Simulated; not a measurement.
Consider the ligand exchange at a Ti–C bond: `C[C@@]12[C@H]3[C@H]4[C@H]5[C@@H]1[Ti]45321678([CH3])([F])[C@@H]2[C@H]1[C@H]6[C@@]7(C)[C@@H]28` + CH₃OH → `C[O][Ti]12345678([F])([C@@H]9[C@H]1[C@H]2[C@@]3(C)[C@@H]94)[C@@H]1[C@H]5[C@H]6[C@@]7(C)[C@@H]18` + CH₄.

Calculated with an electronic-structure code (gas phase, PBE0-D4/def2-TZVP geometries, no zero-point term in ΔE). CCSD(T)/CBS adds triple-zeta CCSD(T) − MP2 to the extrapolated MP2 energy (def2 sets, frozen cores). This one scheme is used for every species. Functionals use def2-TZVPP. For Ti outer-core shells are correlated without core-valence functions, which leaves a few kJ/mol of doubt a bond. Scalar relativity is left out up to krypton. Each species was taken in one conformer, which may not be the lowest.

**Question.** Is it downhill or uphill in electronic energy at CCSD(T)/CBS, and by how much? (Best estimate.)

**Answer.** The calculation gave: Downhill: ΔE = -28.9 kcal/mol.

**Question.** What do these levels give: BLYP-D4, B97M-V, ωB97M-V, r2SCAN0, HF/def2-SVP, SCS-MP2/def2-QZVPP? (Estimate.)

**Answer.** The calculation gave: BLYP-D4 -35.1, B97M-V -34.4, ωB97M-V -29.3, r2SCAN0 -30.8, HF/def2-SVP -31.0, SCS-MP2/def2-QZVPP -27.0 kcal/mol.

Largest T1 diagnostic among the species: 0.018.

From BLYP to BHLYP (50 % exact exchange), in def2-TZVPP and without D4, ΔE moves by +3.1 kcal/mol. Leaving LDA and LC-ωPBE aside and taking each functional with its dispersion term where it has one, the values, not all of them listed here, spread over 6.3 kcal/mol, from BLYP-D4 to PBE-QIDH. LDA lies −1.5 kcal/mol from PBE without D4. At CCSD(T), def2-SVP lies −4.2 kcal/mol from the extrapolated value and def2-TZVPP −0.9 kcal/mol.

Wall times of runs on species here (5 to 33 atoms): PBE0-D4/def2-TZVPP single point (4 runs), 0.25 to 4.6 s each on 2 to 11 threads, plus one NVIDIA H100 GPU for 2 of the runs; CCSD(T)/def2-TZVPP single point (4 runs), 0.55 s to 21 min each on 2 to 11 threads, plus one NVIDIA H100 GPU for 2 of the runs. The processor was AMD EPYC 7R13 (where recorded). Some hosts were shared with other jobs. The program was a development build.
